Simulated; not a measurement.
Task: These are the eigenvalues of the occupied orbitals of an atom or ion with whole-number occupations (eV). All-electron calculation, scalar-relativistic Kohn-Sham, SCAN, spin-polarised, spherical densities, finite nucleus; meta-GGA in the generalised Kohn-Sham scheme; Fermi nuclear charge, rms radius of each element as measured or else 0.836 A^(1/3) + 0.57 fm. Program: a radial shooting solver on a logarithmic mesh with Libxc functionals.

| orbital | eigenvalue |
|---|---|
| 1s up | -131395.3 |
| 1s down | -131394.3 |
| 2s up | -29537.51 |
| 2s down | -29503.88 |
| 2p up | -25298.47 |
| 2p down | -25268.88 |
| 3s up | -11261.90 |
| 3s down | -11217.86 |
| 3p up | -10054.92 |
| 3p down | -10012.41 |
| 3d up | -9185.916 |

Which element is it, and in what charge state? The configuration may be excited. Open shells, if any, are filled with parallel spins first.

Result: Z = 95, americium, charge +73: Am73+ in [Ar] 3d4. The list shows which subshells hold electrons but not how many an open one holds; the 1s level, -4828.7 hartree, gives Z - s = 98.3 by -(Z - s)^2/2, which with screening and relativity narrows Z to a few neighbours, and the depths of the outer levels then fix element, charge and occupations together.

Timing: the run behind this took 0.12 s (wall time) on one thread (processor not recorded).
